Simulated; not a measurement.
Values are calculated unless marked as measured or tabulated.
Q: Ionisation of the bohrium ion Bh2+, [Rn] 5f14 6d4 7s1, to Bh3+, [Rn] 5f14 6d4, under several functionals. Scalar-relativistic Kohn-Sham, spin-polarised, spherical densities, finite nucleus; open shells are filled with parallel spins first (spin-orbit coupling, left out, can overturn this in heavy ions); a radial shooting solver on a logarithmic mesh with Libxc functionals. Known Delta-SCF values: PW91 28.038 eV; LDA (Slater exchange, Perdew-Zunger correlation) 28.193 eV. What does LDA (Slater exchange, VWN5 correlation) give, and what is its highest occupied eigenvalue?

A: 28.215 eV by Delta-SCF; the 6d eigenvalue is -22.943 eV. NIST: 26.7 eV (semi-empirical).

Timing: 22 timed runs behind this needed 0.24 to 0.34 s of wall time each (median 0.3 s), on one thread (processor not recorded).
